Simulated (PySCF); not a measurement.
# Vertical excitation energies

Compound: Cu(CO)(SMe), C2H3CuOS (singlet state).
SMILES: `C[S][Cu]<-[C-]#[O+]`

Method: TDDFT wB97X-D/def2-SVPD, vertical, gas phase, core orbitals frozen in the response (PySCF). Isolated species at its PBE0-D3(BJ)/def2-SVP geometry, gas phase.

Question: What does the calculation give for the low-lying excited states?

Answer: 

```
state  E (eV)  ν̃ (cm⁻¹)       f  |μ| (D)   main configurations (H = HOMO, L = LUMO)
   S1    2.93      23600  0.0000     0.04                                  H→L (96%)
   S2    3.45      27850   0.103     2.81                                H→L+1 (91%)
   S3    3.84      30960   0.029     1.41                                H-1→L (83%)
   S4    3.87      31230   0.013     0.95                              H-1→L+1 (88%)
   S5    4.98      40170  0.0004     0.15    H-5→L (57%), H-4→L+1 (28%), H-3→L (12%)
   S6    4.98      40180  0.0000     0.01                 H-4→L (68%), H-5→L+1 (25%)
   S7    5.01      40420  0.0007     0.20  H-2→L+1 (57%), H-7→L+1 (20%), H→L+2 (10%)
   S8    5.08      40980   0.056     1.71     H→L+2 (65%), H-2→L+1 (10%), H→L+4 (8%)
   S9    5.08      41000   0.043     1.50       H-2→L (57%), H-3→L (13%), H-1→L (9%)
  S10    5.19      41830  0.0080     0.64  H-5→L+1 (43%), H-4→L (27%), H-3→L+1 (22%)
  S11    5.19      41880  0.0029     0.39                 H-4→L+1 (69%), H-5→L (28%)
  S12    5.29      42630  0.0032     0.40    H-6→L (42%), H→L+3 (17%), H-5→L+1 (14%)
  S13    5.40      43540   0.019     0.96    H-3→L (41%), H-6→L+1 (29%), H-7→L (14%)
  S14    5.40      43590  0.0056     0.52  H-3→L+1 (46%), H-6→L (17%), H-5→L+1 (13%)
```

Triplets (Tamm–Dancoff): T1 2.88 eV, H→L+1 (93%); T2 2.88 eV, H→L (93%); T3 3.62 eV, H-1→L (84%); T4 3.70 eV, H-1→L+1 (84%).

The lowest singlet lies at 2.93 eV (424 nm, visible) and is dark (f under 0.0005); its leading configuration is HOMO→LUMO (96%). The strongest level in the table is S2 at 3.45 eV (359 nm, f = 0.103). S5/S6, S8/S9, S10/S11 and S13/S14 lie within about 0.01 eV of each other in each set. For S1 the Löwdin share of copper is 8% in HOMO and 22% in LUMO; for S2 the Löwdin share of copper is 8% in HOMO and 19% in LUMO+1. Orbital energies (eV): HOMO-3 -11.41, HOMO-2 -10.79, HOMO-1 -8.67, HOMO -7.67, LUMO -0.83, LUMO+1 -0.72, LUMO+2 1.44. The oscillator strengths of these states sum to 0.285; summed over the whole spectrum of an exact calculation they would give the number of electrons, 68 (Thomas–Reiche–Kuhn). Of the 14 states listed, 6 reach f = 0.01 and 3 stay under 0.0005. S1 lies in the visible range (380 to 750 nm), at 424 nm, dark in the vertical dipole picture (f under 0.0005); light of that wavelength is violet, and its complementary colour is yellow-green; a Tamm–Dancoff triplet lies at 431 nm, without intensity as long as spin–orbit coupling is left out. Orbitals of the list HOMO-3 to LUMO+2 that lie within 0.01 eV of each other are written together with a slash and their weights summed (≥ marks a lower bound); for degenerate orbitals outside that list single weights are arbitrary. Singlets were solved by full linear response, triplets in the Tamm–Dancoff approximation. The highest level found (5.64 eV, f 0.0019 so far) is left out, since the window may have cut off a degenerate partner.

Time and hardware: the TDDFT wB97X-D/def2-SVPD run behind this (8 atoms in its input) took 66 s of wall time on one thread of AMD EPYC, with a peak memory of 0.65 GiB. The host was shared with other jobs.
